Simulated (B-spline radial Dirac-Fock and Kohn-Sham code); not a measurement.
## Photoemission from No at 11400 eV, detector at θ = 90°, φ = 0°

System: the No atom in the configuration [Rn] 5f14 7s2. Level of theory: Dirac-Hartree-Slater photoionisation with a Latter tail; cross sections with all multipoles, angular parameters from the dipole term and its interference with E2; a radial atomic solver. Thresholds are orbital energies of the model. For linearly polarised light dσ/dΩ = σ/(4π) [1 + β P₂(cos θ) + (δ + γ cos²θ) sin θ cos φ], with θ from the polarisation vector and φ the angle between the beam and the projection of the electron momentum on the plane normal to the polarisation. The dipole factor is 1 + βP₂ and the non-dipole term is the rest of the bracket. Open shells are filled statistically over j.

```
subshell  threshold (eV)   σ (kb)     β      γ       δ  dipole factor  non-dipole term  dσ/dΩ (kb/sr)
      3s          7650.2     4.49  1.62   0.98  -0.009          0.188           -0.009         0.0641
   3p1/2          7241.5     6.95  1.50   0.12  -0.005          0.248           -0.005          0.135
   3p3/2          5689.0     14.4  1.59  -0.08   0.031          0.206           +0.031          0.272
   3d3/2          5036.8     12.4  1.31   0.62   0.154          0.343           +0.154          0.491
   3d5/2          4742.1     15.4  1.26   0.85   0.144          0.372           +0.144          0.631
      4s          2070.2     1.51  1.69   0.16  -0.013          0.156           -0.013         0.0172
   4p1/2          1875.6     2.06  1.67   0.07  -0.015          0.163           -0.015         0.0242
   4p3/2          1448.2     3.87  1.74   0.14   0.034          0.130           +0.034         0.0505
   4d3/2          1138.6     2.79  1.43   1.02   0.125          0.283           +0.125         0.0906
   4d5/2          1063.1     3.46  1.27   1.16   0.131          0.366           +0.131          0.137
   4f5/2           653.8    0.619  0.89   1.68   0.372          0.556           +0.372         0.0457
   4f7/2           632.4    0.729  0.84   1.69   0.387          0.582           +0.387         0.0562
      5s           482.1    0.447  1.70   0.05  -0.013          0.149           -0.013        0.00484
   5p1/2           399.7    0.566  1.70   0.12  -0.015          0.152           -0.015        0.00614
   5p3/2           286.4     1.01  1.77   0.21   0.033          0.117           +0.033         0.0121
   5d3/2           164.8    0.613  1.45   1.10   0.118          0.275           +0.118         0.0191
   5d5/2           148.1    0.747  1.26   1.21   0.128          0.368           +0.128         0.0295
   5f5/2           12.96   0.0848  0.88   1.68   0.364          0.562           +0.364        0.00625
   5f7/2           10.40   0.0964  0.82   1.69   0.380          0.588           +0.380        0.00743
      6s           68.39   0.0909  1.70   0.02  -0.013          0.148           -0.013       0.000972
   6p1/2           43.26   0.0959  1.70   0.13  -0.016          0.150           -0.016        0.00102
   6p3/2           25.73    0.141  1.77   0.23   0.033          0.114           +0.033        0.00166
      7s            5.77  0.00652  1.71   0.02  -0.013          0.147           -0.013       6.96e-05
```

Values without a named source are computed, but for edge energies of neutral atoms, which are taken from tables.
